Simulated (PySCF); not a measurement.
Correlation energy of P²⁺ (phosphorus, charge +2)

[Ne] 3s2 3p1, 2P determinant. Computed with PySCF 2.14 in aug-cc-pwCVDZ (6s5p3d, 36 functions), with the non-relativistic Hamiltonian (point nucleus). Frozen: 1s2; 11 electrons correlated.

| level | correlation energy (mhartree) |
| --- | --- |
| CCSD | -204.23 |
| (T) | -2.10 |
| CCSD(T) | -206.33 |

Diagnostics: T1 = 0.0065, D1 = 0.0279, largest double amplitude 0.104.

Cost of the coupled-cluster step: about 2.8 core-seconds, for 11 correlated electrons.
